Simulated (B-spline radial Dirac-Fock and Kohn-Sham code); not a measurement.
Method: relaxed Dirac-Fock hole states (ΔSCF) with Breit and QED corrections and a finite nucleus. Computed with an atomic code on a B-spline grid. Free atoms and ions in their tabulated ground configurations, energies from the vacuum level.

Q: Order these levels by binding energy, lowest first.
A. Nb⁺ 3p1/2
B. Pm⁴⁺ 4d3/2
C. Lu⁵⁺ 4d5/2
D. Sb⁶⁺ 4s
E. Br⁴⁺ 3s
F. Fm 5s

A: B (190.4 eV), D (251.5 eV), C (284.0 eV), E (325.7 eV), A (394.0 eV), F (461.1 eV).

Q: Order these levels by binding energy, lowest first.
A. Md⁵⁺ 3p3/2
B. Tl⁵⁺ 2p3/2
C. W⁶⁺ 2s
D. Sm 2s
E. Np²⁺ 3p1/2
F. Fe⁺ 1s

A: E (5386.9 eV), A (5642.6 eV), F (7133.7 eV), D (7745.6 eV), C (12196.6 eV), B (12732.2 eV).

Q: Order these levels by binding energy, lowest first.
A. S³⁺ 3p
B. Tl³⁺ 5d3/2
C. Ra⁷⁺ 6p
D. I⁶⁺ 5s
E. Ac⁶⁺ 6p
F. Yb³⁺ 5p3/2

A: A (46.46 eV), B (51.55 eV), F (60.91 eV), E (81.95 eV), D (85.90 eV), C (90.91 eV).

Q: Order these levels by binding energy, lowest first.
A. Pu⁺ 4s
B. Kr³⁺ 2p3/2
C. Tm³⁺ 3p1/2
D. Tl⁷⁺ 3d3/2
E. Rn⁺ 4s
F. Am⁵⁺ 4p3/2

A: E (1115.2 eV), F (1243.8 eV), A (1575.9 eV), B (1723.3 eV), C (2129.8 eV), D (2603.0 eV).

Q: Order these levels by binding energy, lowest first.
A. Ir⁶⁺ 5d
B. Sc²⁺ 3s
C. U⁷⁺ 5d3/2
D. Pm⁷⁺ 5p
E. Mo⁶⁺ 4p1/2
F. Hs³⁺ 6p3/2

A: F (80.04 eV), B (83.52 eV), A (87.02 eV), D (113.2 eV), E (127.4 eV), C (204.3 eV).
